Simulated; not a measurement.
A set of 12 reactions (isomerisation), with CCSD(T)/CBS values in kJ/mol:

```json
{"reaction": "`FC1CCCO1` → `CO/C(C)=C\\F`", "ΔE": "118.1"}
{"reaction": "`O[SiH](O)C[SiH](O)Cl` → `CO[Si@@H](O)[Si@@H](O)Cl`", "ΔE": "168.4"}
{"reaction": "`O[Si]1(S)CCO1` → `O/C([SiH3])=C(\\O)S`", "ΔE": "409.9"}
{"reaction": "`O[SiH2]CBr` → `OC[SiH2]Br`", "ΔE": "47.4"}
{"reaction": "`CCB(F)S` → `CBSCF`", "ΔE": "217.1"}
{"reaction": "`COCCO` → `CC(O)CO`", "ΔE": "-57.5"}
{"reaction": "`B[SiH]1C[SiH2][SiH2]1` → `[SiH3]C1B[SiH2][SiH2]1`", "ΔE": "9.0"}
{"reaction": "`[SiH3]N=C1CC1` → `C[SiH](C)C#N`", "ΔE": "-234.3"}
{"reaction": "`NC[CH2][GeH3]` → `C[NH][GeH2][CH3]`", "ΔE": "-41.2"}
{"reaction": "`O[Si]1(S)CCO1` → `O=COC[SiH2]S`", "ΔE": "266.5"}
{"reaction": "`C#CCCCC` → `C1=CCCCC1`", "ΔE": "-134.4"}
{"reaction": "`B[Si@@H]1C[C@H]1F` → `C[C@H]1B[Si@@H]1F`", "ΔE": "-203.0"}
```

Gas-phase electronic energies from the program, PBE0-D4/def2-TZVP geometries. CCSD(T)/CBS adds triple-zeta CCSD(T) − MP2 to the extrapolated MP2 energy (def2 sets, frozen cores). Double bonds are as drawn, so ΔE can hold a change between cis and trans. Functionals use def2-TZVPP. B3LYP here is the variant with VWN-RPA as its local correlation; programs differ in this. For Br, Ge outer-core shells are correlated without core-valence functions, which leaves a few kJ/mol of doubt a bond. Scalar relativity is left out up to krypton. Each species was taken in one conformer, which may not be the lowest.

Give the mean, mean absolute and largest difference (level minus CCSD(T)/CBS, kJ/mol) for: B3LYP-D4, ωB97X-V, ωB97M-V, PBE, r2SCAN, PBE0, B3LYP, SCS-MP2/def2-TZVPP, CCSD/def2-TZVPP, CCSD(T)/def2-TZVPP, MP2/def2-QZVPP, SCS-MP2/def2-QZVPP, HF/CBS(def2), MP2/CBS(def2). (Estimate.)

The program gave:
```
             level  mean  mean absolute  largest
          B3LYP-D4  -4.8           11.3    -26.9
           ωB97X-V   0.5            9.4     22.2
           ωB97M-V   1.0            4.1     11.1
               PBE  -3.8           19.2     37.4
            r2SCAN   0.3            9.2     24.8
              PBE0   0.5           13.1     35.1
             B3LYP  -4.8           13.6    -31.2
SCS-MP2/def2-TZVPP  -0.3            4.9     -8.8
   CCSD/def2-TZVPP   0.4            3.9      7.1
CCSD(T)/def2-TZVPP  -0.6            2.5     -9.0
    MP2/def2-QZVPP   3.1            7.2     14.5
SCS-MP2/def2-QZVPP   0.1            4.3      8.3
      HF/CBS(def2)  -3.0           13.9    -36.8
     MP2/CBS(def2)   3.3            7.6     17.1
```

The largest T1 diagnostic in the set is 0.017, for `B[Si@@H]1C[C@H]1F` (customary mark 0.02).

CCSD(T)/CBS is a level of theory with its own doubt, and the functionals carry their triple-zeta basis error, so these figures describe this set and don't rank the functionals.

Wall times of runs on species here (9 to 16 atoms): PBE0-D4/def2-TZVPP single point (23 runs), 1.8 to 14 s each on 2 to 4 threads, plus one NVIDIA H100 GPU for 7 of the runs; B97M-V/def2-TZVPP single point (8 runs), 3.6 to 13 s each on 2 to 4 threads, plus one NVIDIA H100 GPU for 2 of the runs; MP2/def2-QZVPP single point (23 runs), 3.9 to 43 s each on 2 to 4 threads, plus one NVIDIA H100 GPU for 8 of the runs; PBE0-D4/def2-TZVP vibrational analysis (8 runs), 96 s to 3.4 min each on 2 to 4 threads, plus one NVIDIA H100 GPU for 2 of the runs. They ran on various AMD EPYC, Arm Neoverse and Intel Xeon processors (where recorded). Some hosts and some GPUs were shared, and the program was a development build.
